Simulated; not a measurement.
Results of a calculation; reference values are marked as such.
Question: Ionisation of the neptunium ion Np3+, [Rn] 5f4, to [Rn] 5f3 as the strength of local exchange is varied. Code: a radial shooting solver on a logarithmic mesh with Libxc functionals. Model: scalar-relativistic Kohn-Sham, Slater X-alpha exchange (alpha = 2/3 is LDA exchange), no correlation, spin-unpolarised, spherical densities, point nucleus.

| alpha | E(Np3+) (hartree) | exchange (hartree) | IE (eV) | -e of the level emptied (eV) | <r> of it (bohr) |
|---|---|---|---|---|---|
| 0.588 | -28687.6130 | -401.9055 | 30.918 | 24.000 (5f) | 1.386 |
| 0.667 | -28742.1072 | -456.7775 | 32.782 | 25.702 (5f) | 1.356 |
| 0.871 | -28883.3097 | -599.4239 | 37.872 | 30.404 (5f) | 1.289 |
| 0.886 | -28893.7197 | -609.9667 | 38.261 | 30.766 (5f) | 1.285 |
| x | -28742.7976 | -457.4734 | 32.806 | 25.724 (5f) | 1.356 |

Which alpha was used in the last row?

Answer: alpha = 0.668. NIST Atomic Spectra Database: 33.8 +/- 0.4 eV (semi-empirical). The Delta-SCF value meets it near alpha = 0.71. Spin polarisation and multiplet splitting are left out, so open shells lie too high by an amount that depends on their filling. Spin-orbit splitting is averaged out at the scalar-relativistic level.

Beside tabulated values, note that spin-unpolarised runs miss the spin-polarisation part of the exchange energy of open shells, and scalar-relativistic runs lack spin-orbit coupling.

Run times: 10 timed runs behind this took 0.23 to 0.24 s of wall time each (median 0.24 s), on one thread (processor not recorded).
